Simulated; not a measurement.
Program: an electronic-structure code.

Input file:

```yaml
crystal:
  periodic: [false, false, false]
  atoms:
    - { symbol: B, position_ang: [-2.543685, 0.06574, -0.112908] }
    - { symbol: C, position_ang: [-1.105347, 0.493274, -0.403819] }
    - { symbol: C, position_ang: [-0.015124, -0.127424, 0.094135] }
    - { symbol: F, position_ang: [-0.14389, -1.181003, 0.894907] }
    - { symbol: C, position_ang: [1.374983, 0.240985, -0.154353] }
    - { symbol: C, position_ang: [2.410715, -0.413187, 0.375443] }
    - { symbol: H, position_ang: [-3.465084, 0.681872, -0.589335] }
    - { symbol: H, position_ang: [-2.774014, -0.8849, 0.589802] }
    - { symbol: H, position_ang: [-0.879764, 1.348238, -1.047219] }
    - { symbol: H, position_ang: [1.524181, 1.100289, -0.811888] }
    - { symbol: H, position_ang: [3.437645, -0.107942, 0.166651] }
    - { symbol: H, position_ang: [2.256385, -1.271143, 1.032783] }
basis:
  gaussian: { orbitals: def2-SVP }
hamiltonian:
  xc: cam_b3lyp
  dispersion: d4
neb:
  order_check: false
  images: 7
  f_tol: 0.05
  max_iterations: 8
  max_displacement: 0.02
  optimiser: fire
  final_atoms:
    - { symbol: B, position_ang: [-2.54355546, 0.06570454, -0.11278485] }
    - { symbol: C, position_ang: [-1.10519792, 0.49414959, -0.40307058] }
    - { symbol: C, position_ang: [-0.01517097, -0.12693276, 0.09466936] }
    - { symbol: F, position_ang: [-0.14477601, -1.17932467, 0.89670461] }
    - { symbol: C, position_ang: [1.37484498, 0.24038908, -0.15492252] }
    - { symbol: C, position_ang: [2.4105603, -0.41327592, 0.37545408] }
    - { symbol: H, position_ang: [-3.46492856, 0.68171918, -0.5888817] }
    - { symbol: H, position_ang: [-2.77318841, -0.88615826, 0.58812855] }
    - { symbol: H, position_ang: [-0.87994794, 1.34900234, -1.04661302] }
    - { symbol: H, position_ang: [1.52423926, 1.09838451, -0.81401632] }
    - { symbol: H, position_ang: [2.25659024, -1.26971779, 1.03464389] }
    - { symbol: H, position_ang: [3.43753151, -0.10914084, 0.1648875] }
  initial_path:
    images:
      - { positions_ang: [[-2.543685, 0.06574, -0.112908], [-1.105347, 0.493274, -0.403819], [-0.015124, -0.127424, 0.094135], [-0.14389, -1.181003, 0.894907], [1.374983, 0.240985, -0.154353], [2.410715, -0.413187, 0.375443], [-3.465084, 0.681872, -0.589335], [-2.774014, -0.8849, 0.589802], [-0.879764, 1.348238, -1.047219], [1.524181, 1.100289, -0.811888], [3.437645, -0.107942, 0.166651], [2.256385, -1.271143, 1.032783]] }
      - { positions_ang: [[-2.53460981, 0.07096306, -0.09859859], [-1.09622972, 0.48149099, -0.41205781], [-0.02850761, -0.13611082, 0.10686406], [-0.15355359, -1.15888186, 0.94913864], [1.36868847, 0.22218662, -0.1756986], [2.40715884, -0.40941044, 0.36762605], [-3.44902479, 0.68700417, -0.59835495], [-2.77644502, -0.82804327, 0.62795078], [-0.88069494, 1.31576144, -1.07588346], [1.52555679, 1.05690574, -0.85020564], [3.28735944, -0.07463863, 0.42875499], [2.40730295, -1.282428, 0.76466353]] }
      - { positions_ang: [[-2.52553462, 0.07618612, -0.08428919], [-1.08711244, 0.46970798, -0.42029663], [-0.04189121, -0.14479763, 0.11959312], [-0.16321718, -1.13676072, 1.00337028], [1.36239393, 0.20338824, -0.1970442], [2.40360268, -0.40563389, 0.35980911], [-3.43296559, 0.69213633, -0.6073749], [-2.77887604, -0.77118654, 0.66609957], [-0.88162588, 1.28328487, -1.10454792], [1.52693257, 1.01352248, -0.88852328], [3.13707387, -0.04133525, 0.69085899], [2.5582209, -1.293713, 0.49654407]] }
      - { positions_ang: [[-2.51645944, 0.08140917, -0.06997978], [-1.07799517, 0.45792497, -0.42853544], [-0.05527482, -0.15348445, 0.13232217], [-0.17288077, -1.11463958, 1.05760192], [1.3560994, 0.18458986, -0.2183898], [2.40004653, -0.40185733, 0.35199216], [-3.41690638, 0.6972685, -0.61639486], [-2.78130706, -0.71432981, 0.70424835], [-0.88255681, 1.25080831, -1.13321238], [1.52830836, 0.97013921, -0.92684092], [2.98678831, -0.00803188, 0.95296298], [2.70913885, -1.30499799, 0.2284246]] }
      - { positions_ang: [[-2.50738425, 0.08663223, -0.05567037], [-1.06887789, 0.44614197, -0.43677426], [-0.06865842, -0.16217126, 0.14505123], [-0.18254436, -1.09251844, 1.11183356], [1.34980487, 0.16579148, -0.2397354], [2.39649037, -0.39808077, 0.34417521], [-3.40084718, 0.70240067, -0.62541481], [-2.78373807, -0.65747308, 0.74239713], [-0.88348775, 1.21833175, -1.16187684], [1.52968414, 0.92675595, -0.96515856], [2.83650274, 0.02527149, 1.21506697], [2.8600568, -1.31628299, -0.03969486]] }
      - { positions_ang: [[-2.51642705, 0.08140031, -0.06994899], [-1.0779579, 0.45814387, -0.42834834], [-0.05528656, -0.15336164, 0.13245576], [-0.17310227, -1.11422, 1.05805132], [1.35606489, 0.18444088, -0.21853218], [2.40000785, -0.40187956, 0.35199493], [-3.41686753, 0.69723029, -0.61628153], [-2.78110066, -0.71464437, 0.70382999], [-0.8826028, 1.2509994, -1.13306088], [1.52832292, 0.96966309, -0.927373], [2.69152462, -0.29847583, 1.1699612], [3.00442548, -1.01449745, 0.01145073]] }
      - { positions_ang: [[-2.52546986, 0.07616839, -0.08422761], [-1.0870379, 0.47014578, -0.41992242], [-0.0419147, -0.14455201, 0.1198603], [-0.16366019, -1.13592156, 1.00426908], [1.36232492, 0.20309028, -0.19732896], [2.40352533, -0.40567835, 0.35981465], [-3.43288787, 0.69205992, -0.60714826], [-2.77846324, -0.77181567, 0.66526284], [-0.88171784, 1.28366705, -1.10424493], [1.5269617, 1.01257023, -0.88958744], [2.54654649, -0.62222315, 1.12485543], [3.14879415, -0.71271192, 0.06259632]] }
      - { positions_ang: [[-2.53451266, 0.07093647, -0.09850623], [-1.09611791, 0.48214769, -0.4114965], [-0.02854284, -0.13574239, 0.10726483], [-0.1542181, -1.15762311, 0.95048685], [1.36858495, 0.22173968, -0.17612574], [2.40704282, -0.40947713, 0.36763437], [-3.44890822, 0.68688955, -0.59801498], [-2.77582583, -0.82898696, 0.6266957], [-0.88083289, 1.31633469, -1.07542897], [1.52560048, 1.05547737, -0.85180188], [2.40156836, -0.94597047, 1.07974966], [3.29316283, -0.41092638, 0.11374191]] }
      - { positions_ang: [[-2.54355546, 0.06570454, -0.11278485], [-1.10519792, 0.49414959, -0.40307058], [-0.01517097, -0.12693276, 0.09466936], [-0.14477601, -1.17932467, 0.89670461], [1.37484498, 0.24038908, -0.15492252], [2.4105603, -0.41327592, 0.37545408], [-3.46492856, 0.68171918, -0.5888817], [-2.77318841, -0.88615826, 0.58812855], [-0.87994794, 1.34900234, -1.04661302], [1.52423926, 1.09838451, -0.81401632], [2.25659024, -1.26971779, 1.03464389], [3.43753151, -0.10914084, 0.1648875]] }
  n_images: 5
```

Launched with:

```bash
$ dft run input.yaml --threads 2 --pin off --max-ram 3072MiB --backend cpu --events-out ev --progress --plain --runs-dir out
```

Task: What does the program answer?

Result: The program refused the input.

```
Error: YAML parse error: error: line 52 column 3: unknown field `n_images`, expected one of images, spring, climbing, order_check, relax_end_points, f_tol, exx_force_gate, max_iterations, max_displacement, density_extrapolation, optimiser, initial_path, freeze_fraction, magnetization_jump, magnetization_bend, levels_near_fermi, parallel_images, constraints, final_atoms
  --> <input>:52:3
   |
50 |       - { positions_ang: [[-2.53451266, 0.07093647, -0.09850623], […
51 |       - { positions_ang: [[-2.54355546, 0.06570454, -0.11278485], […
52 |   n_images: 5
   |   ^ unknown field `n_images`, expected one of images, spring, climbing, order_check, relax_end_points, f_tol, exx_force_gate, max_iterations, max_displacement, density_extrapolation, optimiser, initial_path, freeze_fraction, magnetization_jump, magnetization_bend, levels_near_fermi, parallel_images, constraints, final_atoms
```

Time and hardware: the CAM-B3LYP-D4/def2-SVP path search behind this (12 atoms in its input) lasted 0.02 s of wall time on 2 threads of Arm Neoverse V1. The host was shared with other jobs. The program was a development build.
